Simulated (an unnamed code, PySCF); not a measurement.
Reaction (SMILES): NC1CCC1 → [NH]C1CCC1 + H atom (the H-N bond at the site shown breaks; other sites are not compared here)
Geometries: B3LYP-D3(BJ)/def2-TZVP minima from the unnamed code, one conformer each, not searched for the lowest.

Wanted: bond dissociation energy (enthalpy at 298 K, with B3LYP-D3(BJ) rigid-rotor harmonic-oscillator terms from PySCF), in kJ/mol. Valence correlation only, unless marked. Open shells are spin-unrestricted. No spin-orbit coupling. Non-relativistic. Basis-set limits of correlation are two-point, X^-3; Hartree-Fock from the larger set. [CCSD(T)-MP2]/basis is that difference in the basis named.

RI-MP2/CBS(cc-pVTZ,cc-pVQZ)+[CCSD(T)-MP2]/cc-pVTZ (unnamed code) gives 418.0 kJ/mol.

**Question.** Another calculation gave 398.5 kJ/mol. Which level was it?
(A) SVWN5/def2-TZVPD (unnamed code)
(B) r2SCANh/def2-TZVPD (unnamed code)
(C) LC-wPBE/def2-TZVPD (unnamed code)
(D) wB97M-V/def2-TZVPD (unnamed code)

**Answer.** C, LC-wPBE/def2-TZVPD (unnamed code). The others give 451.1 (SVWN5), 386.9 (r2SCANh), 409.7 (wB97M-V) kJ/mol.
